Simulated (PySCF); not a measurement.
Compound: C3H16Si4.
Numbering: `[CH3:1][CH:2]([CH3:3])[Si:4]([SiH3:5])([SiH3:6])[SiH3:7]` (hydrogens: H8, H9, H10 on C1; H11 on C2; H12, H13, H14 on C3; H15, H16, H17 on Si5; H18, H19, H20 on Si6; H21, H22, H23 on Si7)

Structure used (PBE0-D3(BJ)/def2-SVP), in Å, numbered top down from 1:
```xyz
23
C3H16Si4 angstrom
C      1.9652   -1.6250   -0.3644
C      1.4681   -0.2183   -0.6885
C      2.3493    0.8590   -0.0606
Si    -0.3685    0.0051   -0.1903
Si    -0.6530   -0.2152    2.1287
Si    -1.7305   -1.5993   -1.2263
Si    -1.1590    2.1223   -0.8162
H      1.9192   -1.8301    0.7181
H      1.3730   -2.4027   -0.8713
H      3.0155   -1.7514   -0.6764
H      1.4793   -0.0861   -1.7863
H      2.0251    1.8750   -0.3347
H      2.3392    0.7966    1.0402
H      3.3976    0.7461   -0.3848
H     -0.2487   -1.5803    2.5925
H     -2.0926   -0.0083    2.4802
H      0.1629    0.7928    2.8769
H     -1.5326   -1.5680   -2.7107
H     -3.1697   -1.3150   -0.9337
H     -1.4133   -2.9800   -0.7425
H     -2.6263    2.2249   -0.5440
H     -0.4625    3.2090   -0.0579
H     -0.9289    2.3522   -2.2782
```

Theory: core-valence-separated Tamm–Dancoff BHandHLYP/aug-pcX-1 (pcseg-1 on H, def2-SVPD on Si) in PySCF, non-relativistic, gas phase, PBE0-D3(BJ)/def2-SVP geometry. The energies are unshifted.

The lowest roots of each edge with f over 0.003 (five at most, numbered afresh; weaker and dark ones are left out), with transition dipoles (au) in the frame of the coordinates:

```tsv
root	edge	E (eV)	μx	μy	μz
1	C	285.10	0.0577	-0.0089	-0.0004
2	C	285.39	-0.0113	0.0317	-0.0054
3	C	285.39	-0.0193	-0.0285	-0.0113
4	C	285.78	0.0230	0.0036	-0.0587
5	C	286.07	-0.0445	-0.0267	-0.0246
```

Problem. What are the oscillator strengths?

Solution. f = (2/3) ΔE |μ|², with ΔE in hartree (27.2114 eV):

```
root  ΔE (Eh)  |μ|² (au)      f  core hole on
   1  10.4773   0.003409  0.024            C2
   2  10.4878   0.001162  0.008         C1/C3
   3  10.4880   0.001312  0.009         C1/C3
   4  10.5023   0.003988  0.028            C2
   5  10.5130   0.003298  0.023         C1/C3
```

Problem. Molecules are fixed in this frame and the field points along z. What effective strengths 3 f cos²θ do the roots have (θ between field and μ)?

Solution. root 1 (C2): 0.000, root 2 (C1/C3): 0.001, root 3 (C1/C3): 0.003, root 4 (C2): 0.072, root 5 (C1/C3): 0.013. Root 4 is the strongest. Averaged over all orientations cos²θ is 1/3, which gives f back.

Hardware: one thread of an Arm Neoverse N1, on a shared host. Cost: 73 s of wall time, 1.3 GiB resident at most.
